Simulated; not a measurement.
Hf2+, configuration [Kr] 4d10 4f14 5s2 5p4 5d4 (not the ground configuration). Calculated with a radial shooting solver on a logarithmic mesh with Libxc functionals: scalar-relativistic Kohn-Sham, r2SCAN, spin-unpolarised, spherical densities, finite nucleus; meta-GGA in the generalised Kohn-Sham scheme; Fermi nuclear charge, rms radius 5.347 fm.

Normalised radial functions P(r) = r R(r), r in bohr:

```
   r/bohr * 5p (the largest magnitude, 1.01, reaches the edge; | marks zero)
 0.002583                             *
 0.003445                             *
 0.004595                             |*
 0.006178                             |*
  0.00824                             |*
  0.01108                             | *
  0.01478                             |  *
  0.01971                             |   *
   0.0265                             |    *
  0.03534                             |     *
  0.04751                             |     *
  0.06337                             |   *
  0.08452                            *|
   0.1136                       *     |
   0.1516                    *        |
   0.2022                        *    |
   0.2718                             |    *
   0.3625                             |            *
   0.4874                             |         *
     0.65                        *    |
    0.867        *                    |
    1.166  *                          |
    1.555        *                    |
    2.074                 *           |
    2.788                         *   |
    3.718                            *|
    4.999                             *
    6.668                             *
```

5p: eigenvalue -55.916 eV, 3 radial nodes at r = 0.0818, 0.238, 0.596 bohr, <r> = 1.31 bohr, 90 % of the charge inside 1.92 bohr.

The run behind this needed 0.17 s of wall time on one thread (processor not recorded).
